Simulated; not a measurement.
Values are calculated unless marked as measured or tabulated.
Ionisation ladder of hafnium, from Hf I to Hf XXII. Each ion is in the ground configuration listed by NIST, and IE = E(next ion) - E(this ion). Level of theory: non-relativistic Kohn-Sham, LDA (Slater exchange, Perdew-Wang correlation), spin-unpolarised, spherical densities, point nucleus; relativity is left out, which matters for an element this heavy (a radial shooting solver on a logarithmic mesh with Libxc functionals).

species            configuration  E (hartree)  IE, Delta-SCF (eV)  -e(HOMO) (eV)  HOMO  <r> HOMO (bohr)  IE, NIST (eV)       kind  error (eV)
Hf I           [Xe] 4f14 5d2 6s2  -14317.4634               7.965          3.912    5d             2.33          6.825       exp.      +1.140
Hf II          [Xe] 4f14 5d1 6s2  -14317.1707              12.383         11.125    6s             3.32          14.61     theory      -2.227
Hf III             [Xe] 4f14 5d2  -14316.7157              22.772         17.561    5d             2.06          22.55     theory      +0.222
Hf IV              [Xe] 4f14 5d1  -14315.8788              34.030         28.207    5d             1.90          33.37  semi-emp.      +0.660
Hf V                   [Xe] 4f14  -14314.6282              76.947         64.734    4f            0.646          68.37  semi-emp.      +8.577
Hf VI                  [Xe] 4f13  -14311.8004              99.888         89.509    4f            0.623             98     theory      +1.888
Hf VII    [Kr] 4d10 4f13 5s2 5p5  -14308.1296              116.89         108.30    5p             1.27            118     theory        -1.1
Hf VIII   [Kr] 4d10 4f13 5s2 5p4  -14303.8340              134.38         125.56    5p             1.25            137     theory        -2.6
Hf IX     [Kr] 4d10 4f13 5s2 5p3  -14298.8956              152.31         143.28    5p             1.23            157     theory        -4.7
Hf X      [Kr] 4d10 4f13 5s2 5p2  -14293.2982              184.22         161.42    5p             1.20            187     theory        -2.8
Hf XI     [Kr] 4d10 4f12 5s2 5p2  -14286.5281              192.56         183.05    5p             1.17            209     theory       -16.4
Hf XII    [Kr] 4d10 4f12 5s2 5p1  -14279.4515              211.80         202.14    5p             1.15            230     theory       -18.2
Hf XIII       [Kr] 4d10 4f12 5s2  -14271.6679              261.55         244.83    4f            0.578            270     theory        -8.5
Hf XIV        [Kr] 4d10 4f11 5s2  -14262.0562              283.91         273.37    5s             1.06            310     theory       -26.1
Hf XV         [Kr] 4d10 4f11 5s1  -14251.6227              305.02         294.47    5s             1.04            334     theory       -29.0
Hf XVI            [Kr] 4d10 4f11  -14240.4132              347.10         328.91    4f            0.555            359     theory       -11.9
Hf XVII           [Kr] 4d10 4f10  -14227.6576              384.39         365.52    4f            0.542            399     theory       -14.6
Hf XVIII           [Kr] 4d10 4f9  -14213.5314              423.03         403.49    4f            0.530            440     theory       -17.0
Hf XIX             [Kr] 4d10 4f8  -14197.9852              462.98         442.79    4f            0.519            481     theory       -18.0
Hf XX              [Kr] 4d10 4f7  -14180.9711              504.19         483.37    4f            0.509            520     theory       -15.8
Hf XXI             [Kr] 4d10 4f6  -14162.4425              546.63         525.21    4f            0.500            570     theory       -23.4
Hf XXII            [Kr] 4d10 4f5  -14142.3541              590.28         568.26    4f            0.490            610     theory       -19.7

Reference values: NIST Atomic Spectra Database (exp. = measured, semi-emp. = semi-empirical, theory = theoretical value adopted there). The ionisation energy per charge of the ion left behind rises most, in proportion, at Hf V ([Xe] 4f14), from 8.508 to 15.389 eV. Against the entries that are not theoretical the mean signed error is +10.4 % and the largest +16.7 %. Relativity is left out here, which matters for elements this heavy. Spin polarisation and multiplet splitting are left out, so open shells lie too high by an amount that depends on their filling.

Beside tabulated values, note that spin-unpolarised runs miss the spin-polarisation part of the exchange energy of open shells.

Run times: 23 timed runs behind this took 0.09 to 3.7 s of wall time each (median 0.11 s), on one thread (processor not recorded).
